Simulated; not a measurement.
All-electron atom: Pa XXI in [Xe] 4f14 5d3.

Calculated with a radial shooting solver on a logarithmic mesh with Libxc functionals: scalar-relativistic Kohn-Sham, SCAN, spin-polarised, spherical densities, finite nucleus; open shells are filled with parallel spins first (spin-orbit coupling, left out, can overturn this in heavy ions); meta-GGA in the generalised Kohn-Sham scheme; Fermi nuclear charge, rms radius 5.6995 fm.

Energy parts (eV):
| part | energy |
|---|---|
| total | -736212.03 |
| kinetic | 861588.21 |
| electron-nucleus | -1828761.73 |
| Hartree | 243140.76 |
| exchange-correlation | -12179.27 |

Orbitals (lengths in bohr, moments of r in powers of bohr):
orbital	occ.	eigenvalue (eV)	<r^2>
1s up	1	-113452.7	0.0002701
1s down	1	-113452.6	0.0002701
2s up	1	-21518.01	0.004037
2s down	1	-21517.44	0.004037
2p up	3	-18022.19	0.003590
2p down	3	-18021.60	0.003590
3s up	1	-5748.928	0.02581
3s down	1	-5748.663	0.02581
3p up	3	-4771.099	0.02757
3p down	3	-4770.759	0.02757
3d up	5	-3905.042	0.02297
3d down	5	-3904.458	0.02297
4s up	1	-1775.613	0.1190
4s down	1	-1774.638	0.1190
4p up	3	-1453.573	0.1381
4p down	3	-1452.658	0.1379
4d up	5	-1122.904	0.1504
4d down	5	-1121.775	0.1501
4f up	7	-772.3641	0.1488
4f down	7	-771.1155	0.1482
5s up	1	-697.9156	0.4841
5s down	1	-692.4191	0.4818
5p up	3	-591.8249	0.5827
5p down	3	-585.8404	0.5801
5d up	3	-473.2690	0.7151

The highest occupied level is 5d up at -473.27 eV. Spin moment in Bohr magnetons: 3. The density falls to 0.001 e/bohr^3 at r = 1.76 bohr. Summed over all electrons, <r^2> = 11.72 bohr^2, which gives a Langevin (diamagnetic) susceptibility term of -9.29 x 10^-6 cm^3/mol. For comparison, the ionisation energy in NIST's Atomic Spectra Database is 488 eV (theoretical). In exact Kohn-Sham theory the highest level is minus the ionisation energy, but local and semilocal functionals leave it too shallow, through self-interaction and a potential that decays too fast; potentials with the right tail come closer. The spin density at the nucleus is -41.83 e/bohr^3 (1s -3.15, 2s -4.38, 3s -0.38, 4s 26.35, 5s -60.26).

Empty levels of this run are not shown, since the potential may be unsettled where no density lies.

Time and hardware: the calculation behind this took 0.22 s on one thread (processor not recorded).
